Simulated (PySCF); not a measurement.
trans-dichloroethylene cation (C2H2Cl2), SMILES C(=C\Cl)/Cl (connectivity only; charge and spin as stated), charge +1, multiplicity 2. Atoms are numbered in the order given.

```xyz
6

Cl    -0.0560     2.0912     0.0000
C      0.4590     0.5269     0.0000
C     -0.4590    -0.5269     0.0000
Cl     0.0560    -2.0912     0.0000
H      1.5427     0.3488     0.0000
H     -1.5427    -0.3488     0.0000
```
Charge +1, spin multiplicity 2.

The structure is a stationary point at PBE0-D3(BJ)/def2-SVP. The spin state was assumed, not searched.

The numbers are results of PBE0/def2-TZVPD (PySCF), not measurements.

Mulliken values depend strongly on the basis, most of all with diffuse functions as here. Atomic charges (e):

```json
[
 {"atom": "Cl1", "Mulliken": "0.01", "meta-Löwdin": "0.31", "Mulliken spin": "0.23"},
 {"atom": "C2", "Mulliken": "0.15", "meta-Löwdin": "-0.01", "Mulliken spin": "0.27"},
 {"atom": "C3", "Mulliken": "0.15", "meta-Löwdin": "-0.01", "Mulliken spin": "0.27"},
 {"atom": "Cl4", "Mulliken": "0.01", "meta-Löwdin": "0.31", "Mulliken spin": "0.23"},
 {"atom": "H5", "Mulliken": "0.34", "meta-Löwdin": "0.20", "Mulliken spin": "0.00"},
 {"atom": "H6", "Mulliken": "0.34", "meta-Löwdin": "0.20", "Mulliken spin": "0.00"}
]
```
